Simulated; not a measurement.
gallium atom (Ga), doublet. Base run: BLYP/def2-TZVP.

The input:
Input:
```yaml
crystal:
  periodic: [false, false, false]
  atoms:
    - {symbol: Ga, position_ang: [0.00000000, 0.00000000, 0.00000000]}
basis:
  gaussian:
    orbitals: def2-TZVP
hamiltonian:
  xc: blyp
magnetization: {spin_polarized: true, initial_magnetization: 1}
```

The base run was repeated with changes; each row names its change, and settings that it needs were set with it.

```tsv
change	ΔE vs base (eV)	<S^2>
base	0.00	0.752
charge = 1; multiplicity = 3	12.11	2.001
charge = 2; multiplicity = 2	26.42	0.750
charge = 0; multiplicity = 6; reference = restricted open-shell	25.81	8.750
charge = 0; multiplicity = 4	5.20	3.751
charge = 0; multiplicity = 6	25.81	8.750
reference = restricted open-shell	0.01	0.750
charge = 1; multiplicity = 3; reference = restricted open-shell	12.12	2.000
charge = -1; multiplicity = 1	1.06	0.000
charge = 1; multiplicity = 1	5.85	0.000
charge = 2; multiplicity = 2; reference = restricted open-shell	26.42	0.750
charge = 0; multiplicity = 4; reference = restricted open-shell	5.21	3.750
```

All states are at the same geometry, so the differences are vertical. Another spin state of an ion may lie lower. Anions depend strongly on diffuse functions, and one that lies above the neutral species isn't bound at this level. A row whose <S^2> is well above S(S+1) is a mixture of spin states.
